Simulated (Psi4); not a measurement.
C3H8O2, charge -1, doublet, at the geometry of the source list (a state made from the parent by changing its charge; the spin is typed, not shown lowest) (a gas-phase anion, which may not be bound at this level); PBE/def2-SVP run with Psi4.

Psi4 was given this input:
```
memory 2 GB

molecule {
-1 2
  C     1.49740000    0.21070000    0.26420000
  C     0.09340000    0.38200000   -0.30340000
  O    -0.62200000    1.41610000    0.34790000
  C    -0.71930000   -0.91880000   -0.22110000
  O    -2.00020000   -0.74760000   -0.76880000
  H     2.03680000    1.15230000    0.20750000
  H     1.44840000   -0.10470000    1.30570000
  H     2.04010000   -0.54110000   -0.30040000
  H     0.14120000    0.70250000   -1.34960000
  H    -0.59560000    1.25210000    1.29830000
  H    -0.23270000   -1.71600000   -0.78560000
  H    -0.79530000   -1.23070000    0.83530000
  H    -2.29210000    0.14330000   -0.52990000
}

set basis def2-svp
set reference uks

energy('pbe')
print_variables()
```

What the program printed (banner, timings and long lists left out):

```
   => Loading Basis Set <=

    Name: DEF2-SVP
    Role: ORBITAL
    Keyword: BASIS

         ---------------------------------------------------------
                                   SCF
               by Justin Turney, Rob Parrish, Andy Simmonett
                          and Daniel G. A. Smith
                              UKS Reference
         ---------------------------------------------------------

  ==> Geometry <==

    Molecular point group: c1
    Full point group: C1

    Geometry (in Angstrom), charge = -1, multiplicity = 2:

       Center              X                  Y                   Z               Mass
    ------------   -----------------  -----------------  -----------------  -----------------
         C            1.888174696424     0.126094919568     0.384764568806    12.000000000000
         C            0.484174696424     0.297394919568    -0.182835431194    12.000000000000
         O           -0.231225303576     1.331494919568     0.468464568806    15.994914619570
         C           -0.328525303576    -1.003405080432    -0.100535431194    12.000000000000
         O           -1.609425303576    -0.832205080432    -0.648235431194    15.994914619570
         H            2.427574696424     1.067694919568     0.328064568806     1.007825032230
         H            1.839174696424    -0.189305080432     1.426264568806     1.007825032230
         H            2.430874696424    -0.625705080432    -0.179835431194     1.007825032230
         H            0.531974696424     0.617894919568    -1.229035431194     1.007825032230
         H           -0.204825303576     1.167494919568     1.418864568806     1.007825032230
         H            0.158074696424    -1.800605080432    -0.665035431194     1.007825032230
         H           -0.404525303576    -1.315305080432     0.955864568806     1.007825032230
         H           -1.901325303576     0.058694919568    -0.409335431194     1.007825032230

  Running in c1 symmetry.

  Rotational constants: A =      0.27962  B =      0.12195  C =      0.09333 [cm^-1]
  Rotational constants: A =   8382.83121  B =   3655.94381  C =   2798.03447 [MHz]
  Nuclear repulsion =  195.316196346513578

  Charge       = -1
  Multiplicity = 2
  Electrons    = 43
  Nalpha       = 22
  Nbeta        = 21

  ==> Algorithm <==

  SCF Algorithm Type is DF.
  DIIS enabled.
  MOM disabled.
  Fractional occupation disabled.
  Guess Type is SAD.
  Energy threshold   = 1.00e-06
  Density threshold  = 1.00e-06
  Integral threshold = 1.00e-12

  ==> Primary Basis <==

  Basis Set: DEF2-SVP
    Blend: DEF2-SVP
    Number of shells: 54
    Number of basis functions: 110
    Number of Cartesian functions: 115
    Spherical Harmonics?: true
    Max angular momentum: 2

  ==> DFT Potential <==

   => LibXC <=

    Version 7.1.2
    S. Lehtola, C. Steigemann, M. J. T. Oliveira, and M. A. L. Marques,  SoftwareX 7, 1–5 (2018) (10.1016/j.softx.2017.11.002)

   => Composite Functional: PBE <=

    PBE GGA Exchange-Correlation Functional

    J.P. Perdew et. al., Phys. Rev. Lett., 77(18), 3865-3868, 1996

    Deriv               =              1
    GGA                 =           TRUE
    Meta                =          FALSE

    Exchange Hybrid     =          FALSE
    MP2 Hybrid          =          FALSE

   => Exchange Functionals <=

    1.0000     XC_GGA_X_PBE

   => Correlation Functionals <=

    1.0000     XC_GGA_C_PBE

   => LibXC Density Thresholds  <==

    XC_GGA_C_PBE:  1.00E-12
    XC_GGA_X_PBE:  1.00E-15

   => Molecular Quadrature <=

    Radial Scheme          =       TREUTLER
    Pruning Scheme         =           NONE
    Nuclear Scheme         =       TREUTLER

    Blocking Scheme        =         OCTREE
    BS radius alpha        =              1
    Pruning alpha          =              1
    Radial Points          =             75
    Spherical Points       =            302
    Total Points           =         276211
    Total Blocks           =           2085
[...]
    Irrep   Nso     Nmo
   -------------------------
     A        110     110
   -------------------------
    Total     110     110
   -------------------------

  ==> Iterations <==

                           Total Energy        Delta E     RMS |[F,P]|

   @DF-UKS iter SAD:  -268.56494551856633   -2.68565e+02   0.00000e+00
   @DF-UKS iter   1:  -268.08917653713689    4.75769e-01   1.11571e-02 DIIS/ADIIS
   @DF-UKS iter   2:  -265.99919370135007    2.08998e+00   2.11798e-02 DIIS/ADIIS
   @DF-UKS iter   3:  -268.87540349517235   -2.87621e+00   2.80087e-03 DIIS/ADIIS
   @DF-UKS iter   4:  -268.85169593971528    2.37076e-02   3.48163e-03 DIIS/ADIIS
   @DF-UKS iter   5:  -268.93443509339096   -8.27392e-02   6.76391e-04 DIIS/ADIIS
   @DF-UKS iter   6:  -268.93719283619026   -2.75774e-03   2.78859e-04 DIIS/ADIIS
   @DF-UKS iter   7:  -268.93764869157724   -4.55855e-04   1.23398e-04 DIIS/ADIIS
   @DF-UKS iter   8:  -268.93773510520862   -8.64136e-05   3.72750e-05 DIIS
   @DF-UKS iter   9:  -268.93774216647620   -7.06127e-06   1.38974e-05 DIIS
   @DF-UKS iter  10:  -268.93774352877284   -1.36230e-06   3.14064e-06 DIIS
   @DF-UKS iter  11:  -268.93774357432227   -4.55494e-08   1.68381e-06 DIIS
   @DF-UKS iter  12:  -268.93774359292513   -1.86029e-08   3.55234e-07 DIIS
  Energy and wave function converged.

  ==> Post-Iterations <==

   Electrons on quadrature grid:
      Nalpha   =   21.9999712576 ; deviation = -2.874e-05
      Nbeta    =   20.9999825327 ; deviation = -1.747e-05
      Ntotal   =   42.9999537903 ; deviation = -4.621e-05

   @Spin Contamination Metric:   7.230770007E-04
   @S^2 Expected:                7.500000000E-01
   @S^2 Observed:                7.507230770E-01
   @S   Expected:                5.000000000E-01
   @S   Observed:                5.000000000E-01

    Orbital Energies [Eh]
    ---------------------

    Alpha Occupied:

[...]
      22A      0.185957

    Alpha Virtual:

[...]
     110A      3.870776

    Beta Occupied:

[...]
    Beta Virtual:

[...]
    Final Occupation by Irrep:
              A
    DOCC [    21 ]
    SOCC [     1 ]
    NA   [    22 ]
    NB   [    21 ]

  @DF-UKS Final Energy:  -268.93774359292513

   => Energetics <=

    Nuclear Repulsion Energy =            195.3161963465135784
    One-Electron Energy =                -761.4041430787533500
    Two-Electron Energy =                 333.4871189796360795
    DFT Exchange-Correlation Energy =     -36.3369158403214740
    Empirical Dispersion Energy =           0.0000000000000000
    VV10 Nonlocal Energy =                  0.0000000000000000
    Total Energy =                       -268.9377435929251305

  UHF NO Occupations:
  HONO-2 :   20  A 1.9999401
  HONO-1 :   21  A 1.9998177
  HONO-0 :   22  A 1.0000000
  LUNO+0 :   23  A 0.0001823
  LUNO+1 :   24  A 0.0000599
  LUNO+2 :   25  A 0.0000422
  LUNO+3 :   26  A 0.0000282

Computation Completed

Properties will be evaluated at   0.000000,   0.000000,   0.000000 [a0]

Properties computed using the SCF density matrix

 Multipole Moments:

 ------------------------------------------------------------------------------------
     Multipole            Electronic (a.u.)      Nuclear  (a.u.)        Total (a.u.)
 ------------------------------------------------------------------------------------

 L = 1.  Multiply by 2.5417464519 to convert [e a0] to [Debye]
 Dipole X            :         -5.0819147            4.5631921           -0.5187226
 Dipole Y            :          1.0477884           -0.9530142            0.0947742
 Dipole Z            :         -2.1477115            1.5420390           -0.6056725
 Magnitude           :                                                    0.8030532

 ------------------------------------------------------------------------------------

  Variable Map:
  ----------------------------------------------------------------------------
[...]
  Array Variable Map:
  ----------------------------------------------------------------------------
[...]
[...]
```
